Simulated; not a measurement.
Start from `C[Se]B(F)F` and change one element to get `C[Se][Al]([F])[F]`.

PBE0-D4/def2-TZVP geometries, multiplicity 1. Each molecule was computed in one conformer, which needn't be the lowest.

Scalar relativity is left out up to krypton.

```tsv
property	`C[Se]B(F)F`
size of the dipole moment (ωB97M-V/def2-TZVPP) / D	1.96
LUMO energy (PBE0/def2-TZVPP) / eV	0.00
zero-point energy (PBE0-D4/def2-TZVP) / kJ/mol	125.5
LUMO energy (ωB97M-V/def2-TZVPP) / eV	1.73
HOMO–LUMO gap (PBE/def2-TZVPP) / eV	5.23
HOMO–LUMO gap (B3LYP/def2-TZVPP) / eV	6.78
```

**Question.** Give the same properties after the change, and the shifts. (An estimate is asked.)

**Answer.** The program gave:
| property | `C[Se][Al]([F])[F]` | shift |
| --- | --- | --- |
| size of the dipole moment (ωB97M-V/def2-TZVPP) / D | 2.17 | 0.21 |
| LUMO energy (PBE0/def2-TZVPP) / eV | -1.02 | -1.02 |
| zero-point energy (PBE0-D4/def2-TZVP) / kJ/mol | 114.8 | -10.7 |
| LUMO energy (ωB97M-V/def2-TZVPP) / eV | 0.62 | -1.11 |
| HOMO–LUMO gap (PBE/def2-TZVPP) / eV | 4.32 | -0.91 |
| HOMO–LUMO gap (B3LYP/def2-TZVPP) / eV | 5.75 | -1.03 |

Dipoles are sizes alone; their direction can turn.

B3LYP here is the variant with VWN-RPA as its local correlation; programs differ in this.

Spin–orbit coupling is left out; it splits and shifts lone-pair levels of the heavy atoms by tenths of an eV.

Positive LUMOs are unbound, so they and the gaps depend on the basis.

Wall times of runs on species here (8 atoms): PBE0-D4/def2-TZVPP single point (2 runs), 2.3 to 3 s each; B97M-V/def2-TZVPP single point (2 runs), 7.5 to 10 s each; wB97M-V/def2-TZVPP single point (2 runs), 9 to 11 s each; PBE0-D4/def2-TZVP relaxation (2 runs), 24 to 28 s each; PBE0-D4/def2-TZVP vibrational analysis (2 runs), 1.8 to 2 min each. They ran on 4 threads of Arm Neoverse V1. The hosts were shared, so the times are rough. The program was a development build.
